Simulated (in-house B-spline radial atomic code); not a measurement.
Orbital energies and mean radii along the 45-electron series, configuration [Kr] 4d9. The effective charge is n√(-2ε), a non-relativistic measure. Computed with a B-spline radial code for spherical atoms: non-relativistic Hartree-Fock, average of the configuration, point nuclei.

For ions that NIST doesn't list, the configuration is carried over from the isoelectronic series.

This level leaves out relativity, spin-orbit splitting included, which matters for heavy ions.

| ion | Z | energy of 2s (Eh) | mean radius of 2s (bohr) | energy of 4s (Eh) | mean radius of 4s (bohr) | effective charge of 2s |
| --- | --- | --- | --- | --- | --- | --- |
| Fm55+ | 100 | -890.76 | 0.063009 | -144.33 | 0.30212 | 84.416 |
| Md56+ | 101 | -911.79 | 0.062358 | -148.67 | 0.29833 | 85.407 |
| No57+ | 102 | -933.08 | 0.061719 | -153.08 | 0.29463 | 86.398 |
| Lr58+ | 103 | -954.62 | 0.061094 | -157.55 | 0.29103 | 87.39 |
| Rf59+ | 104 | -976.41 | 0.060481 | -162.08 | 0.28751 | 88.381 |
| Db60+ | 105 | -998.45 | 0.05988 | -166.67 | 0.28408 | 89.373 |
| Sg61+ | 106 | -1020.74 | 0.059291 | -171.33 | 0.28073 | 90.365 |
| Bh62+ | 107 | -1043.28 | 0.058713 | -176.05 | 0.27746 | 91.358 |
| Hs63+ | 108 | -1066.07 | 0.058146 | -180.83 | 0.27426 | 92.35 |
| Mt64+ | 109 | -1089.11 | 0.05759 | -185.68 | 0.27114 | 93.343 |
| Ds65+ | 110 | -1112.4 | 0.057045 | -190.58 | 0.26809 | 94.336 |
| Rg66+ | 111 | -1135.94 | 0.05651 | -195.56 | 0.26511 | 95.328 |

Task: How does the screening of 2s change?

Result: Z less the effective charge goes from 15.58 at Z = 100 to 15.67 at Z = 111.

Time and hardware: 12 timed runs behind this took 0.04 to 0.07 s of wall time each (median 0.07 s), on one thread (processor not recorded).
